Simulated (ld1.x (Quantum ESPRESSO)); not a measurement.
## Configuration tests for berkelium (Bk) (TM)

| Property | Result |
| --- | --- |
| Element | Bk (Z = 97) |
| Generator | ld1.x (Quantum ESPRESSO) 7.5 |
| Type | norm-conserving Troullier–Martins (Kleinman–Bylander form) |
| Functional | PBE |
| Relativity | scalar-relativistic |
| Frozen core | [Xe] 4f14 5d10 |
| Valence charge | 19 |
| Reference configuration | 5f9 6s2 6p6 6d0 7s1 7p0 (charge +1) |
| Partial waves | 6s (bound): rc 2.06 bohr; 6p (bound): rc 2.32 bohr; 5f (bound): rc 1.14 bohr; 6d (bound, empty): rc 2.56 bohr |
| Local potential | the d channel |
| Core correction | Bessel-smoothed model core inside 0.70 bohr |

Occupied shells without a wave of their own: 7s. They enter only through the test configuration that unscreens the potential, and ld1.x also counts them in the model core charge.

Energies are relative to the spin-unpolarised reference configuration 5f9 6s2 6p6 6d0 7s1 7p0; without spin polarisation the order of configurations can differ from experiment. Not all tests gave a result: 1 of 7 tests not solved or not reliable.

ld1.x takes every shell without a wave as core, so the model core holds the 7s electrons as well and exchange and correlation see them twice. This cancels in the reference configuration, but the file is broken for other ones, and its errors say nothing about a proper core correction.

```csv
valence configuration,charge,ΔE all-electron (eV),error AE − PS (meV)
5f9 6s2 6p6 6d0 7s0 7p0,+2,12.179,-1416
5f8 6s2 6p6 6d0 7s0 7p0,+3,36.781,-2279
5f8 6s2 6p6 6d1 7s1 7p0,+1,4.944,+28
5f9 6s2 6p6 6d0.5 7s1.5 7p0,0,-5.003,+315
5f9 6s2 6p6 6d0 7s1.5 7p0,+0.5,-3.926,+428
5f9 6s2 6p6 6d0 7s0 7p2,0,0.128,-1072
```

These tests converged, but a pseudo level misses the all-electron one widely, so the file describes the atom poorly there or has found another state: 5f8 6s2 6p6 6d0 7s0 7p0: empty 7s by 3.0 eV.

The potential misses its own reference levels by up to 1.0 eV, so it is not fit for use.

Cost: the calculation behind this took 2.2 s on one thread (processor not recorded).
